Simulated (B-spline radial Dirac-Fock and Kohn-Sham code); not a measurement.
# Auger decay of the M3 hole in Es³⁺

System: the Es³⁺ ion, [Rn] 5f10.

These are calculated numbers from a radial B-spline solver; the model is independent-particle radiative and Coulomb Auger rates from relativistic LDA hole-state orbitals, with Dirac-Fock energies. Kinetic energies are configuration averages from the vacuum level; the two-hole energies are estimated from single-hole states.

| transition | kinetic energy (eV) | width (meV) | share (%) |
| --- | --- | --- | --- |
| M3-M5N6 | 245.3 | 2910 | 25.0 |
| M3-M5N7 | 264.9 | 3550 | 30.4 |
| M3-M5O1 | 393.9 | 343 | 2.9 |
| M3-M5O2 | 475.9 | 376 | 3.2 |
| M3-M5O3 | 567.9 | 347 | 3.0 |
| M3-N3N4 | 2819.2 | 217 | 1.9 |
| M3-N3N5 | 2886.0 | 277 | 2.4 |
| M3-N3N6 | 3286.9 | 217 | 1.9 |
| M3-N3N7 | 3304.9 | 247 | 2.1 |
| M3-N6N7 | 4077.6 | 264 | 2.3 |

Coster-Kronig rates are the weakest part of this model and often come out 1.5 to 2.5 times too large. The listed channels hold 75 % of the non-radiative rate. Summed by principal shells, of 11.7 eV in all: MMN 56.0 %, MNN 18.5 %, MMO 17.5 %, MNO 5.1 %, MMP 1.9 %, MNP 0.4 %.
